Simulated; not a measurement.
Total energies of [OsCp(C5H4Cl)]+ (C₁₀H₉ClOs⁺) from the program at PBE-D4/def2-TZVP, gas phase (1 Eh = 27.2114 eV = 2625.5 kJ/mol). The reference geometry is relaxed at PBE-D4/def2-SVP.

```csv
state,geometry,energy (Eh)
charge 1 doublet,reference,-936.70915
charge 2 singlet,reference,-936.25665
charge 2 singlet,relaxed at PBE-D4/def2-SVP,-936.27881
charge 0 singlet,reference,-936.95728
charge 1 quartet,relaxed at PBE-D4/def2-SVP,-936.62676
```

In the def2 sets Os takes a core potential; there is no spin–orbit coupling. Single mean-field runs in def2-TZVP are fitted with def2-universal-jkfit.

Other spin states of the ions weren't run at this level and may lie lower.

Q: Work out the vertical ionisation energy to the singlet.

A: E(charge 2 singlet) − E(charge 1 doublet) = -936.25665 − (-936.70915) = 0.45250 Eh = 12.31 eV. For comparison, −ε of the highest occupied level of the spin that leaves is 9.88 eV at this level, 2.43 eV less.

Q: Work out the vertical electron affinity, to the singlet.

A: E(charge 1 doublet) − E(charge 0 singlet) = -936.70915 − (-936.95728) = 0.24813 Eh = 6.75 eV.

Q: Give the fundamental gap IE − EA, the Mulliken electronegativity (IE + EA)/2 and the hardness (IE − EA)/2.

A: From the values in Eh: IE − EA = 0.45250 − 0.24813 = 0.20437 Eh = 5.56 eV; (IE + EA)/2 = 9.53 eV; (IE − EA)/2 = 2.78 eV.

Q: How much does the charge 2 singlet relax, and what is the adiabatic ionisation energy?

A: Relaxation: -936.25665 − (-936.27881) = 0.02216 Eh = 0.60 eV. Adiabatic ionisation energy: 0.43034 Eh = 11.71 eV, without zero-point energy. Bonds change on the way (0 lost, 1 formed), so the relaxed form is another species. 

Q: Which of the charge 1 states is lowest, and how far above it are the others?

A: The doublet. quartet: -936.62676 − (-936.70915) = 0.08239 Eh = 216.3 kJ/mol. A sextet, which d5 allows, wasn't run and may lie lower.

This restricted singlet of an open-shell metal (gap down to 0.21 eV) wasn't tested against broken symmetry. At PBE-D4/def2-TZVP the highest occupied level of the doublet has β spin (-9.79 eV), and emptying it gives a triplet, which wasn't run; the ionisation energy to the singlet shown is then probably not the lowest one.

Cost: 5 timed runs behind this (PBE-D4/def2-TZVP single point; inputs of 21 atoms) needed 5.5 to 11 s of wall time each (median 6 s), on one NVIDIA H100 GPU, with 2 threads of AMD EPYC 7R13. Launch command: `dft run in.yaml --threads 2 --pin off --events-out ev --progress --plain --max-ram 32768MiB --backend cuda --devices 0, --max-vram 18GiB`. The hosts and some GPUs were shared, so the times are rough. The program was a development build.
